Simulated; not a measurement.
Ionisation ladder of nobelium, from No XLV to No LXVI. Each ion is in the ground configuration listed by NIST, and IE = E(next ion) - E(this ion). Calculated with a radial shooting solver on a logarithmic mesh with Libxc functionals: scalar-relativistic Kohn-Sham, exchange-only LDA, spin-polarised, spherical densities, point nucleus; open shells are filled with parallel spins first (spin-orbit coupling, left out, can overturn this in heavy ions).

species     configuration  E (hartree)  IE, Delta-SCF (eV)  -e(HOMO) (eV)     HOMO  <r> HOMO (bohr)  IE, NIST (eV)    kind  error (eV)
No XLV     [Kr] 4d10 4f12  -35461.1107              2242.4         2204.2  4f down            0.276           2110  theory      +132.4
No XLVI    [Kr] 4d10 4f11  -35378.7028              2321.4         2282.8  4f down            0.274           2200  theory      +121.4
No XLVII   [Kr] 4d10 4f10  -35293.3925              2401.3         2362.3  4f down            0.272           2290  theory      +111.3
No XLVIII   [Kr] 4d10 4f9  -35205.1462              2482.1         2442.6  4f down            0.270           2380  theory      +102.1
No XLIX     [Kr] 4d10 4f8  -35113.9312              2563.7         2523.9  4f down            0.268           2470  theory       +93.7
No L        [Kr] 4d10 4f7  -35019.7160              2666.5         2625.6    4f up            0.265           2570  theory       +96.5
No LI       [Kr] 4d10 4f6  -34921.7245              2751.1         2709.8    4f up            0.263           2680  theory       +71.1
No LII      [Kr] 4d10 4f5  -34820.6238              2836.6         2794.9    4f up            0.261           2760  theory       +76.6
No LIII     [Kr] 4d10 4f4  -34716.3802              2923.0         2880.9    4f up            0.259           2860  theory       +63.0
No LIV      [Kr] 4d10 4f3  -34608.9609              3010.3         2967.8    4f up            0.257           2950  theory       +60.3
No LV       [Kr] 4d10 4f2  -34498.3338              3098.5         3055.6    4f up            0.255           3050  theory       +48.5
No LVI      [Kr] 4d10 4f1  -34384.4677              3187.4         3144.2    4f up            0.253           3140  theory       +47.4
No LVII         [Kr] 4d10  -34267.3323              3664.8         3627.0       4d            0.274           3627  theory       +37.8
No LVIII         [Kr] 4d9  -34132.6517              3747.3         3709.2  4d down            0.273           3705  theory       +42.3
No LIX           [Kr] 4d8  -33994.9424              3830.0         3791.8  4d down            0.271           3790  theory       +40.0
No LX            [Kr] 4d7  -33854.1916              3913.1         3874.8  4d down            0.270           3878  theory       +35.1
No LXI           [Kr] 4d6  -33710.3889              3996.3         3957.9  4d down            0.269           3962  theory       +34.3
No LXII          [Kr] 4d5  -33563.5275              4101.0         4061.6    4d up            0.267           4045  theory       +56.0
No LXIII         [Kr] 4d4  -33412.8179              4186.7         4147.0    4d up            0.266           4234  theory       -47.3
No LXIV          [Kr] 4d3  -33258.9604              4272.7         4232.8    4d up            0.265           4320  theory       -47.3
No LXV           [Kr] 4d2  -33101.9423              4359.0         4319.0    4d up            0.263           4413  theory       -54.0
No LXVI          [Kr] 4d1  -32941.7534              4445.4         4405.4    4d up            0.262           4500  theory       -54.6

Reference values: NIST Atomic Spectra Database (exp. = measured, semi-emp. = semi-empirical, theory = theoretical value adopted there). The ionisation energy per charge of the ion left behind rises most, in proportion, at No LVII ([Kr] 4d10), from 56.918 to 64.296 eV. Open shells are spherical and high-spin; term and fine-structure splittings are not resolved. Spin-orbit splitting is averaged out at the scalar-relativistic level.

Run times: 23 timed runs behind this took 0.2 to 0.25 s of wall time each (median 0.23 s), on one thread (processor not recorded).
